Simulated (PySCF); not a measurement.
Isomers of C4H11NSi, from PBE0-D3(BJ)/def2-SVP geometry optimisation, gas phase (PySCF). One conformer each, no zero-point energy, no frequencies.

Task: Which isomer lies lowest at this level?
A. `[SiH3:1][NH:2][CH2:3][CH:4]1[CH2:5][CH2:6]1` with Si1–N2–C3–C4 144°, N2–C3–C4–C5 -150°: A = 8389, B = 1185, C = 1146 MHz, dipole 1.27 D
B. `[CH3:1][N:2]1[CH2:3][CH2:4][CH2:5][SiH2:6]1` with C1–N2–C3–C4 -169°, N2–C3–C4–C5 -41°, C3–C4–C5–Si6 36°, C4–C5–Si6–N2 -19°: A = 4200, B = 2767, C = 1806 MHz, dipole 0.77 D
C. `[NH2:1][SiH2:2][CH:3]1[CH2:4][CH2:5][CH2:6]1` with H–N1–Si2–C3 161° and -60°, N1–Si2–C3–C4 -163°, Si2–C3–C4–C5 100°, C3–C4–C5–C6 16°, C4–C5–C6–C3 -17°, Si2–C3–C6–C5 -99°: A = 5844, B = 1762, C = 1573 MHz, dipole 1.13 D
D. `[CH3:1]/[CH:2]=[C:3](\[CH3:4])[SiH2:5][NH2:6]` with C2–C3–Si5–N6 -128°, C3–Si5–N6–H 62° and -155°: A = 5337, B = 1492, C = 1300 MHz, dipole 1.04 D
E. `[CH3:1][C@@H:2]1[CH2:3][CH2:4][NH:5][SiH2:6]1` with C1–C2–C3–C4 -166°, C2–C3–C4–N5 42°, C3–C4–N5–Si6 -25°, C4–N5–Si6–C2 3°: A = 4157, B = 2678, C = 1775 MHz, dipole 0.98 D
F. `[CH3:1][N:2]([SiH3:3])[CH:4]1[CH2:5][CH2:6]1` with C1–N2–C4–C5 -74°: A = 4450, B = 2123, C = 1564 MHz, dipole 0.89 D

Result: E. That is `C[C@@H]1CCN[SiH2]1`, 4.0 kcal/mol below the next.

```tsv
SMILES	mapped SMILES	E (Eh)	relative (kcal/mol)	relative (kJ/mol)	dipole (D)
C[C@@H]1CCN[SiH2]1	[CH3:1][C@@H:2]1[CH2:3][CH2:4][NH:5][SiH2:6]1	-502.69986	0.0	0.0	0.98
CN1CCC[SiH2]1	[CH3:1][N:2]1[CH2:3][CH2:4][CH2:5][SiH2:6]1	-502.69348	4.0	16.7	0.77
C/C=C(\C)[SiH2]N	[CH3:1]/[CH:2]=[C:3](\[CH3:4])[SiH2:5][NH2:6]	-502.68328	10.4	43.5	1.04
N[SiH2]C1CCC1	[NH2:1][SiH2:2][CH:3]1[CH2:4][CH2:5][CH2:6]1	-502.67571	15.2	63.4	1.13
[SiH3]NCC1CC1	[SiH3:1][NH:2][CH2:3][CH:4]1[CH2:5][CH2:6]1	-502.65333	29.2	122.2	1.27
CN([SiH3])C1CC1	[CH3:1][N:2]([SiH3:3])[CH:4]1[CH2:5][CH2:6]1	-502.64722	33.0	138.2	0.89
```

As drawn, the lowest has an N–H bond and an Si–C bond, which the highest lacks; the highest has a three-membered ring, which the lowest lacks.

Cost: 6 timed runs behind this (PBE0-D3(BJ)/def2-SVP geometry optimisation; inputs of 17 atoms) needed 28 s to 2 min of wall time each (median 53 s), on one thread of AMD EPYC 9R45 (where recorded). Some hosts were shared with other jobs, which can slow a run.
